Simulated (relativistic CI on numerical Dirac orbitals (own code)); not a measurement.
Electric-dipole transitions in Sg⁷⁷⁺

These numbers are calculated, not measured: Dirac-Coulomb-Breit CI, KLI orbitals optimised for each configuration, QED by a radiative potential, unscaled Slater integrals (own radial code, finite nucleus).

Configuration list (outside the closed core [Ar]): 3d10 4s, 3d10 4p, 3d10 4d, 3d10 4f, 3d10 5s, 3d10 5p, 3d10 5d, 3d10 5f, 3d10 5g, 3d9 4s2, 3d9 4p2, 3d8 4s 4p2, 3d10 6s, 3d9 4p 4d, 3d10 6p, 3d9 4s 4p, 3d8 4s 4d2, 3d9 4p 4f, 3d10 6d, 3d10 6f, 3d9 4d2, 3d8 4s 4f2, 3d9 4d 4f, 3d9 4s 4d, 3d10 7s, 3d9 4f2, 3d9 4s 4f, 3d10 8s, 3d8 4s2 4p, 3d9 4s 5s, 3d8 4s2 4d, 3d8 4s2 4f, 3d9 4s 5p, 3d8 4s 4p 4d, 3d9 4s 5d, 3d9 4s 5f. Levels of other configurations are missing.

| λ vac (Å) | Lower | Upper | A (s⁻¹) | gf | Branching (%) |
| --- | --- | --- | --- | --- | --- |
| 2.2340 | 3d10 4s 2S_1/2 [1] | 3d9 4s 4f 2P°_3/2 [200] | 3.15e+14 | 9.41e-01 | 99.5 |
| 2.2388 | 3d10 4p 2P°_1/2 [2] | 3d9 4p 4f 2P_1/2 [227] | 1.78e+15 | 2.68e+00 | 99.7 |
| 2.2388 | 3d10 4s 2S_1/2 [1] | 3d9 4s 4f 2P°_1/2 [195] | 1.87e+15 | 2.81e+00 | 99.9 |
| 2.2390 | 3d10 4s 2S_1/2 [1] | 3d9 4s 4f 2P°_3/2 [194] | 1.54e+15 | 4.63e+00 | 99.9 |
| 2.2408 | 3d10 4p 2P°_1/2 [2] | 3d9 4p 4f 2D_3/2 [225] | 1.94e+15 | 5.85e+00 | 98.1 |
| 2.3716 | 3d10 4p 2P°_3/2 [3] | 3d9 4p 4f 2S_1/2 [343] | 1.55e+15 | 2.62e+00 | 99.0 |
| 2.3726 | 3d10 4s 2S_1/2 [1] | 3d9 4s 4f 2P°_1/2 [135] | 1.50e+15 | 2.53e+00 | 99.9 |
| 2.3737 | 3d10 4p 2P°_3/2 [3] | 3d9 4p 4f 2D_5/2 [341] | 1.55e+15 | 7.86e+00 | 98.0 |
| 2.3738 | 3d10 4s 2S_1/2 [1] | 3d9 4s 4f 2P°_3/2 [133] | 1.54e+15 | 5.20e+00 | 99.9 |
| 2.3744 | 3d10 4p 2P°_3/2 [3] | 3d9 4p 4f 2P_3/2 [340] | 1.44e+15 | 4.86e+00 | 99.0 |
| 2.3750 | 3d10 4p 2P°_1/2 [2] | 3d9 4p 4f 2D_3/2 [178] | 1.58e+15 | 5.36e+00 | 99.9 |
| 2.3754 | 3d10 4p 2P°_1/2 [2] | 3d9 4p 4f 2P_1/2 [177] | 1.60e+15 | 2.71e+00 | 99.9 |
| 3.7655 | 3d10 4d 2D_5/2 [5] | 3d10 6f 2F°_7/2 [43] | 5.69e+13 | 9.68e-01 | 69.1 |
| 4.9663 | 3d10 4p 2P°_3/2 [3] | 3d10 5d 2D_5/2 [12] | 4.86e+13 | 1.08e+00 | 89.5 |
| 5.2657 | 3d10 4d 2D_3/2 [4] | 3d10 5f 2F°_5/2 [13] | 9.03e+13 | 2.25e+00 | 92.1 |
| 5.5260 | 3d10 4d 2D_5/2 [5] | 3d10 5f 2F°_7/2 [14] | 9.80e+13 | 3.59e+00 | 99.3 |
| 6.0727 | 3d10 4f 2F°_5/2 [6] | 3d10 5g 2G_7/2 [16] | 1.66e+14 | 7.33e+00 | 96.2 |
| 6.1687 | 3d10 4f 2F°_7/2 [7] | 3d10 5g 2G_9/2 [17] | 1.69e+14 | 9.62e+00 | 99.7 |
| 6.6299 | 3d10 4p 2P°_3/2 [3] | 3d10 5s 2S_1/2 [8] | 6.69e+13 | 8.81e-01 | 77.1 |
| 9.9496 | 3d10 5d 2D_3/2 [11] | 3d10 6f 2F°_5/2 [42] | 2.14e+13 | 1.90e+00 | 25.6 |
| 10.388 | 3d10 5d 2D_5/2 [12] | 3d10 6f 2F°_7/2 [43] | 2.42e+13 | 3.13e+00 | 29.4 |
| 12.596 | 3d9 4p2 2D_5/2 [23] | 3d9 4p 4d 2D°_5/2 [85] | 2.28e+13 | 3.25e+00 | 98.8 |
| 12.603 | 3d9 4s 4p 2F°_5/2 [20] | 3d9 4s 4d 4F_7/2 [58] | 1.34e+13 | 2.55e+00 | 57.9 |
| 12.658 | 3d9 4s 4p 2F°_5/2 [25] | 3d9 4s 4d 2G_7/2 [107] | 2.30e+13 | 4.41e+00 | 99.3 |
| 12.659 | 3d9 4p2 2D_5/2 [23] | 3d9 4p 4d 2F°_7/2 [84] | 2.22e+13 | 4.26e+00 | 98.9 |
| 12.666 | 3d9 4p2 2D_3/2 [30] | 3d9 4p 4d 2F°_5/2 [147] | 2.25e+13 | 3.24e+00 | 39.0 |
| 12.672 | 3d9 4s 4p 2F°_7/2 [19] | 3d9 4s 4d 2G_9/2 [55] | 2.30e+13 | 5.53e+00 | 99.8 |
| 12.740 | 3d10 4p 2P°_1/2 [2] | 3d10 4d 2D_3/2 [4] | 1.62e+13 | 1.58e+00 | 99.5 |
| 13.552 | 3d9 4s2 2D_5/2 [15] | 3d9 4s 4p 2D°_5/2 [40] | 1.90e+13 | 3.14e+00 | 99.8 |
| 13.568 | 3d9 4s 4p 4D°_5/2 [18] | 3d9 4p2 4D_7/2 [44] | 1.01e+13 | 2.22e+00 | 73.0 |
| 13.600 | 3d9 4s2 2D_5/2 [15] | 3d9 4s 4p 2P°_3/2 [39] | 1.93e+13 | 2.14e+00 | 33.2 |
| 13.613 | 3d9 4s2 2D_3/2 [22] | 3d9 4s 4p 2F°_5/2 [65] | 1.89e+13 | 3.16e+00 | 99.5 |
| 13.627 | 3d9 4s2 2D_5/2 [15] | 3d9 4s 4p 2F°_7/2 [38] | 1.90e+13 | 4.24e+00 | 99.7 |
| 13.726 | 3d9 4s 4d 2G_9/2 [55] | 3d9 4p 4d 2H°_11/2 [209] | 2.02e+13 | 6.86e+00 | 65.9 |
| 13.738 | 3d9 4s 4p 2F°_7/2 [19] | 3d9 4p2 2G_9/2 [45] | 7.83e+12 | 2.21e+00 | 98.6 |
| 13.739 | 3d10 4s 2S_1/2 [1] | 3d10 4p 2P°_3/2 [3] | 1.37e+13 | 1.55e+00 | 100.0 |
| 13.889 | 3d9 4s 4p 2F°_7/2 [38] | 3d9 4p2 4F_9/2 [171] | 1.48e+13 | 4.29e+00 | 52.2 |
| 26.564 | 3d10 5p 2P°_1/2 [9] | 3d10 5d 2D_3/2 [11] | 5.22e+12 | 2.21e+00 | 13.9 |
| 28.681 | 3d10 5s 2S_1/2 [8] | 3d10 5p 2P°_3/2 [10] | 4.17e+12 | 2.06e+00 | 14.2 |
| 30.731 | 3d10 4d 2D_3/2 [4] | 3d10 4f 2F°_5/2 [6] | 1.09e+12 | 9.23e-01 | 97.1 |
| 31.195 | 3d10 4p 2P°_3/2 [3] | 3d10 4d 2D_5/2 [5] | 1.53e+12 | 1.34e+00 | 99.3 |
| 39.776 | 3d10 4d 2D_5/2 [5] | 3d10 4f 2F°_7/2 [7] | 5.43e+11 | 1.03e+00 | 99.9 |
| 63.862 | 3d10 5p 2P°_3/2 [10] | 3d10 5d 2D_5/2 [12] | 5.16e+11 | 1.89e+00 | 1.0 |
| 66.101 | 3d10 5d 2D_3/2 [11] | 3d10 5f 2F°_5/2 [13] | 3.98e+11 | 1.56e+00 | 0.4 |
| 85.743 | 3d10 5d 2D_5/2 [12] | 3d10 5f 2F°_7/2 [14] | 1.97e+11 | 1.74e+00 | 0.2 |

Terms are leading LS components. Brackets give the number of a level in order of energy, since labels repeat. The list gives strong lines, with weight on those to low levels, without lines whose two gauges differ by over a factor of 2.5, among the lowest 400 of 3396 levels, so that lines to higher ones, which can be the strongest, are missing. Levels whose partners in the same complex of configurations lie outside the list can be far off, and so can their lines. Rates are taken at the computed energies, electric ones in the length gauge.

At this charge energies of transitions that change n are usually good to better than 1 %, and those within a shell (Δn = 0) to a few per cent.

Q: From the table, what is the radiative lifetime of 3d10 6f 2F°_7/2?

A: The listed rates from this level add up to about 8.11e+13 s⁻¹, 99 % of its decay; with all channels τ = 1.21e-14 s.

LS names give the leading component of a level, which can be under half, so a name can repeat, a term be missing and a line seem to break the LS rules.

Time and hardware: the calculation behind this took 4.8 s (wall time) on one thread (processor not recorded).
